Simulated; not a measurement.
Neutral carbon, 6 electrons, occupied as [He] 2p2 3s2 (not the ground configuration).

Method: scalar-relativistic Kohn-Sham, PBE, spin-polarised, spherical densities, finite nucleus; open shells are filled with parallel spins first; Fermi nuclear charge, rms radius 2.4702 fm; computed with a radial shooting solver on a logarithmic mesh with Libxc functionals.

Energy parts (Ry):
total: -73.01661
kinetic: 72.89700
electron-nucleus: -165.85619
Hartree: 29.31266
exchange-correlation: -9.37008

Orbitals (lengths in bohr, moments of r in powers of bohr; r(90%) holds 90 % of the orbital's charge):
1s up: occ. 1; eigenvalue (Ry) -21.54642; <r> 0.2707; r(90%) 0.486
1s down: occ. 1; eigenvalue (Ry) -21.44474; <r> 0.2695; r(90%) 0.484
2s up: occ. 0; eigenvalue (Ry) -2.06649; <r> 1.373; r(90%) 2.14
2s down: occ. 0; eigenvalue (Ry) -1.63285; <r> 1.421; r(90%) 2.25
2p up: occ. 2; eigenvalue (Ry) -1.42874; <r> 1.348; r(90%) 2.22
2p down: occ. 0; eigenvalue (Ry) -1.01755; <r> 1.439; r(90%) 2.45
3s up: occ. 1; eigenvalue (Ry) -0.24814; <r> 4.547; r(90%) 6.75
3s down: occ. 1; eigenvalue (Ry) -0.23509; <r> 4.737; r(90%) 6.99
3p up: occ. 0; eigenvalue (Ry) -0.13432; <r> 5.286; r(90%) 8.02
3p down: occ. 0; eigenvalue (Ry) -0.12483; <r> 5.510; r(90%) 8.37

The highest occupied level is 3s down at -3.199 eV. The configuration is held as typed, so some empty levels lie below it. Summed over all electrons, <r^2> = 53.95 bohr^2, which gives a Langevin (diamagnetic) susceptibility term of -42.7 x 10^-6 cm^3/mol. The spin density at the nucleus is -0.3677 e/bohr^3 (1s -0.3982, 3s 0.0305).

The calculation behind this took 0.09 s on one thread (processor not recorded).
